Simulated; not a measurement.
Reaction (ligand exchange at a B–O bond): `BO[SiH2][GeH3]` + `N=C(F)S` → `B/N=C(/F)S` + `O[SiH2][GeH3]`

Isolated molecules relaxed with PBE0-D4/def2-TZVP; ΔE leaves out vibrations. CCSD(T)/CBS is the MP2 limit (def2-TZVPP, def2-QZVPP) plus CCSD(T) − MP2 in def2-TZVPP, frozen cores. Functionals use def2-TZVPP. B3LYP here is the variant with VWN-RPA as its local correlation; programs differ in this. For Ge outer-core shells are correlated without core-valence functions, which leaves a few kJ/mol of doubt a bond. Scalar relativity is left out up to krypton. One conformer a species, not always the lowest.

| level | ΔE (kJ/mol) | difference from CCSD(T)/CBS |
| --- | --- | --- |
| PBE-D4 | 13.6 | -16.1 |
| r2SCAN-D4 | 20.3 | -9.4 |
| PBE0-D4 | 18.5 | -11.2 |
| B3LYP-D4 | 20.4 | -9.3 |
| ωB97X-V | 27.7 | -2.0 |
| ωB97M-V | 26.5 | -3.2 |
| B2PLYP | 23.3 | -6.4 |
| PBE | 11.8 | -17.9 |
| r2SCAN | 19.9 | -9.8 |
| PBE0 | 17.0 | -12.7 |
| B3LYP | 17.5 | -12.2 |
| HF/def2-TZVPP | 38.7 | 9.0 |
| MP2/def2-TZVPP | 27.3 | -2.4 |
| SCS-MP2/def2-TZVPP | 30.9 | 1.2 |
| CCSD/def2-TZVPP | 32.4 | 2.7 |
| CCSD(T)/def2-TZVPP | 31.6 | 1.9 |
| HF/def2-QZVPP | 39.4 | 9.7 |
| MP2/def2-QZVPP | 26.5 | -3.2 |
| SCS-MP2/def2-QZVPP | 30.1 | 0.4 |
| HF/CBS(def2) | 39.5 | 9.8 |
| MP2/CBS(def2) | 25.4 | -4.3 |
| CCSD/CBS(def2) | 30.6 | 0.9 |
| CCSD(T)/CBS | 29.7 | 0 |

Largest T1 diagnostic among the species: 0.015.

From PBE to PBE0 (25 % exact exchange), in def2-TZVPP and without D4, ΔE moves by +5.2 kJ/mol. In def2-TZVPP, CCSD(T) changes the Hartree–Fock value by −7.1 kJ/mol (the triples alone add −0.9 kJ/mol) and MP2 changes it by −11.4 kJ/mol.

CCSD(T)/CBS has its own doubt, a few kJ/mol and more with outer-core shells, so smaller differences from it don't rank the levels.

Wall times of runs on species here (6 to 11 atoms): PBE-D4/def2-TZVPP single point (4 runs), 1.2 to 4.6 s each on 2 to 4 threads; r2SCAN-D4/def2-TZVPP single point (4 runs), 1.9 to 9.1 s each on 2 to 4 threads; MP2/def2-QZVPP single point (4 runs), 7 to 38 s each on 2 to 4 threads; PBE0-D4/def2-TZVP vibrational analysis (3 runs), 33 s to 3.3 min each on 2 threads. They ran on Arm Neoverse V1 or Arm Neoverse V2 (where recorded). Some hosts were shared, so the times are rough. The program was a development build.
